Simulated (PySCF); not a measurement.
**Optical rotation: SMILES C=C[C@@H]1CO[C@H]1C#N, C6H7NO**

Geometry:
| atom | x (Å) | y (Å) | z (Å) |
| --- | --- | --- | --- |
| C1 | 2.315 | 0.750 | 0.037 |
| C2 | 1.342 | -0.105 | -0.220 |
| C3 | -0.037 | 0.020 | 0.321 |
| C4 | -0.712 | -1.269 | 0.826 |
| O5 | -1.739 | -1.182 | -0.163 |
| C6 | -1.177 | 0.002 | -0.735 |
| C7 | -2.053 | 1.150 | -0.688 |
| N8 | -2.725 | 2.071 | -0.616 |
| H9 | 2.166 | 1.605 | 0.676 |
| H10 | 3.300 | 0.630 | -0.379 |
| H11 | 1.510 | -0.956 | -0.868 |
| H12 | -0.113 | 0.858 | 1.015 |
| H13 | -0.116 | -2.178 | 0.705 |
| H14 | -1.118 | -1.224 | 1.839 |
| H15 | -0.845 | -0.161 | -1.770 |

Level of theory: TDDFT B3LYP/def2-SVPD circular dichroism and optical rotation, one conformer, gas phase (PySCF 2.14.0). Geometry: GFN2-xTB.

The molecule is flexible and this is one conformer; a measurement averages over conformers.

Stereocentres: C3 R, C6 R.

What is the specific rotation at 633, 589.3, 546, 436, 405, 365, 355 nm?

[α] in deg dm⁻¹ (g/mL)⁻¹:
| λ (nm) | origin-invariant length gauge | modified velocity gauge | length gauge (centre of mass) | isotropic polarisability (au) |
| --- | --- | --- | --- | --- |
| 633 | +8.9 | +11.4 | +8.7 | 78.9 |
| 589.3 | +12.7 | +15.6 | +12.5 | 79.2 |
| 546 | +18.5 | +21.9 | +18.2 | 79.6 |
| 436 | +56.7 | +61.9 | +56.1 | 81.3 |
| 405 | +82.9 | +88.7 | +82.1 | 82.1 |
| 365 | +144.3 | +151.2 | +143.2 | 83.4 |
| 355 | +168.3 | +175.3 | +167.0 | 83.9 |

And for the mirror image at 589.3 nm?

-12.7 deg dm⁻¹ (g/mL)⁻¹ (origin-invariant length gauge): the same size and the opposite sign.

What is the molar rotation [Φ] = [α]·M/100 of the geometry above at 589.3 nm?

With M = 109.13 g/mol, +13.9 deg cm² dmol⁻¹ (origin-invariant length gauge).

The first excitation lies at 6.15 eV (202 nm) with R = +12.3 × 10⁻⁴⁰ esu² cm² (velocity form).

Run time: a run of the PySCF calculation behind this (15 atoms in its input) needed 52 s of wall time on one thread of Arm Neoverse V2, with a peak memory of 0.86 GiB. The host was shared with other jobs, which can slow a run.
